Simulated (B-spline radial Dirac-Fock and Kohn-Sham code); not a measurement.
Photoionisation of protactinium ions at He II (40.81 eV)

The computed values come from a radial B-spline solver: the independent-particle Dirac-Slater model, thresholds from Dirac-Fock. Cross sections in kb; a dash marks an empty subshell or a threshold above the photon energy.

```
 ion     configuration  total  5f7/2  6p1/2  6d3/2  6d5/2    7s
  Pa  [Rn] 5f2 6d1 7s2  13290   3180   3990    255    321  41.3
Pa²⁺      [Rn] 5f2 6d1   9450   3370      –    291    376     –
Pa³⁺          [Rn] 5f2   6030   3500      –      –      –     –
```
